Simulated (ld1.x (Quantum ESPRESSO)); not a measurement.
**Configuration tests for protactinium (ultrasoft)**

Pa, ultrasoft, made with ld1.x (Quantum ESPRESSO) 7.5 (PBEsol, scalar-relativistic). Core [Xe] 4f14 5d10, reference 5f2 6s2 6p6 6d1 7s2 7p0. Waves: 6s (bound): rcut 2.15, rcutus 2.65 bohr; 7s (bound): rcut 2.15, rcutus 2.65 bohr; 6p (bound): rcut 2.40, rcutus 2.70 bohr; 7p (bound, empty): rcut 2.40, rcutus 2.70 bohr; 6d (bound): rcut 3.55, rcutus 4.15 bohr; 6d channel at 0.8 Ry: rcut 3.55, rcutus 4.15 bohr; 5f (bound): rcut 1.50, rcutus 1.75 bohr; 5f channel at 0.3 Ry: rcut 1.50, rcutus 1.75 bohr. Local part: all-electron potential smoothed inside 3.30 bohr (lloc = -1). Core correction: a·sin(br)/r model core inside 1.20 bohr. Augmentation charge: PSQ, radius 1.65 bohr.

Energies are relative to the spin-unpolarised reference configuration 5f2 6s2 6p6 6d1 7s2 7p0; without spin polarisation the order of configurations can differ from experiment.

Its overlap operator is not positive definite in a basis up to 400 Ry (lowest eigenvalue d -71.64), so the file is unfit for use: the generalised eigenproblem breaks down once the basis is large enough, and its test numbers describe a broken file.

```json
{"valence configuration": "5f2 6s2 6p6 6d1 7s1 7p0", "charge": "+1", "ΔE all-electron (eV)": "6.628", "error AE − PS (meV)": "-19"}
{"valence configuration": "5f2 6s2 6p6 6d1 7s0 7p0", "charge": "+2", "ΔE all-electron (eV)": "18.440", "error AE − PS (meV)": "-98"}
{"valence configuration": "5f2 6s2 6p6 6d0 7s0 7p0", "charge": "+3", "ΔE all-electron (eV)": "36.292", "error AE − PS (meV)": "-252"}
{"valence configuration": "5f2 6s2 6p6 6d0 7s2 7p0", "charge": "+1", "ΔE all-electron (eV)": "5.413", "error AE − PS (meV)": "-168"}
{"valence configuration": "5f2 6s2 6p6 6d1 7s1 7p1", "charge": "0", "ΔE all-electron (eV)": "3.132", "error AE − PS (meV)": "-6.2"}
{"valence configuration": "5f2 6s2 6p6 6d1.5 7s1.5 7p0", "charge": "0", "ΔE all-electron (eV)": "0.921", "error AE − PS (meV)": "-44"}
{"valence configuration": "5f2 6s2 6p6 6d2 7s0 7p0", "charge": "+1", "ΔE all-electron (eV)": "8.026", "error AE − PS (meV)": "-257"}
```

The ghost test of this file was not conclusive.

Run time: the calculation behind this took 3.6 s on one thread (processor not recorded).
